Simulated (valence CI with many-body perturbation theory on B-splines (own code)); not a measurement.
## Md69+: E2, M1 decay

Level of theory: relativistic CI+MBPT: four valence electrons over a frozen Dirac-Fock core [Ar] 3d10, a basis of 11 s, 11 p, 9 d, 7 f, 5 g, 2 h, 1 i functions for each j, with the one-electron correlation potential Σ1 (screened to all orders), the two-electron term Σ2, the three-electron term Σ3, Breit, model QED; selected single and double excitations, second order for the rest (own B-spline code, finite nucleus).

No measured spectrum was set against this ion. As an estimate, large intervals hold to a few tenths of a per cent, small ones and those within an open d or f shell to about a per cent.

Lines 1 to 14 of 14 in falling wavelength, among levels below 121.04 Ry, chosen from the decays that carry over 1 % of a level's rate. Wavelengths and rates use the calculated energies. Electric multipoles are in the length gauge, E1 and E2 with the static RPA response of the core. S is in atomic units (e²a₀⁴ for E2 and M2, e²a₀⁶ for E3), for M1 in squared Bohr magnetons. Weak lines are less certain than strong ones. Lines between different terms over intervals too small for the method are left out, as are lines whose strength nearly cancels.

Levels are named by their leading jj configuration (3d3/2^4 stands for four electrons in 3d with j = 3/2), which in mixed levels can hold well under half, so a name can repeat and another be missing. Letters in brackets count levels of one name in rising energy.

| λ vac (Å) | Upper | Lower | Type | A (s⁻¹) | S (a.u.) |
| --- | --- | --- | --- | --- | --- |
| 25.41 | (4s 4p1/2 4p3/2 4d5/2) J=4 [a] | (4s 4p1/2^2 4d5/2) J=3 | M1 | 6.25e+08 | 3.42e+00 |
| 24.39 | (4s^2 4p3/2 4d5/2) J=4 | (4s^2 4p1/2 4d5/2) J=3 | M1 | 6.10e+08 | 2.95e+00 |
| 24.39 | (4s^2 4p3/2 4d5/2) J=4 | (4s^2 4p1/2 4d5/2) J=3 | E2 | 4.76e+07 | 3.30e-03 |
| 24.30 | (4s^2 4p3/2 4d5/2) J=4 | (4s^2 4p1/2 4d5/2) J=2 | E2 | 8.57e+07 | 5.83e-03 |
| 24.01 | (4s^2 4p1/2 4p3/2) J=1 | (4s^2 4p1/2^2) J=0 | M1 | 7.96e+08 | 1.22e+00 |
| 23.77 | (4s^2 4p3/2^2) J=2 | (4s^2 4p1/2 4p3/2) J=2 | M1 | 6.11e+08 | 1.52e+00 |
| 23.77 | (4s^2 4p3/2^2) J=2 | (4s^2 4p1/2 4p3/2) J=2 | E2 | 2.11e+08 | 7.16e-03 |
| 23.71 | (4s^2 4p1/2 4p3/2) J=2 | (4s^2 4p1/2^2) J=0 | E2 | 1.20e+08 | 4.03e-03 |
| 23.48 | (4s^2 4p3/2^2) J=2 | (4s^2 4p1/2 4p3/2) J=1 | M1 | 6.16e+08 | 1.48e+00 |
| 23.48 | (4s^2 4p3/2^2) J=2 | (4s^2 4p1/2 4p3/2) J=1 | E2 | 9.23e+07 | 2.94e-03 |
| 23.14 | (4s^2 4p3/2^2) J=0 | (4s^2 4p1/2 4p3/2) J=2 | E2 | 3.40e+08 | 2.01e-03 |
| 22.87 | (4s^2 4p3/2^2) J=0 | (4s^2 4p1/2 4p3/2) J=1 | M1 | 1.31e+09 | 5.82e-01 |
| 13.14 | (4s 4p1/2 4p3/2 4d3/2) J=4 | (4s^2 4p1/2 4p3/2) J=2 | E2 | 1.97e+09 | 6.19e-03 |
| 13.02 | (4s 4p1/2^2 4d3/2) J=2 | (4s^2 4p1/2^2) J=0 | E2 | 2.29e+09 | 3.83e-03 |

Time and hardware: the calculation behind this took 2.5 min (wall time) on one thread of Intel Xeon 6975P-C (Granite Rapids). The host was shared, so the time is rough.
